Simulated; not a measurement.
Ba+, 55 electrons, occupied as [Xe] 6s1 (the NIST ground configuration). Calculated with a radial shooting solver on a logarithmic mesh with Libxc functionals: Dirac Kohn-Sham, XLYP, spin-unpolarised, spherical densities, finite nucleus; Fermi nuclear charge, rms radius 4.8378 fm.

Normalised radial functions P(r) = r R(r) (large component), r in bohr:

```
   r/bohr * 4d5/2, o 6s1/2 (the largest magnitude, 1.21, reaches the edge; | marks zero, & curves that meet)
 0.001654                             &
  0.00261                             *o
 0.004117                             *o
 0.006548                             *o
  0.01033                             *o
   0.0163                             *o
  0.02592                             o*
   0.0409                            o| *
  0.06505                           o |    *
   0.1026                            o|          *
   0.1619                             | o            *
   0.2575                             | o      *
   0.4063                  *        o |
   0.6411  *                       o  |
     1.02         *                   |    o
    1.609                       *     |   o
    2.559                      o     *|
    4.037                 o           *
    6.369                       o     *
    10.13                            o*
```

4d5/2: eigenvalue -93.973 eV, 1 radial node at r = 0.326 bohr, <r> = 0.805 bohr, 90 % of the charge inside 1.21 bohr. 6s1/2: eigenvalue -7.604 eV, 5 radial nodes at r = 0.0316, 0.125, 0.330, 0.777, 1.95 bohr, <r> = 4.32 bohr, 90 % of the charge inside 6.23 bohr.

Timing: the calculation behind this took 0.09 s of wall time on one thread (processor not recorded).
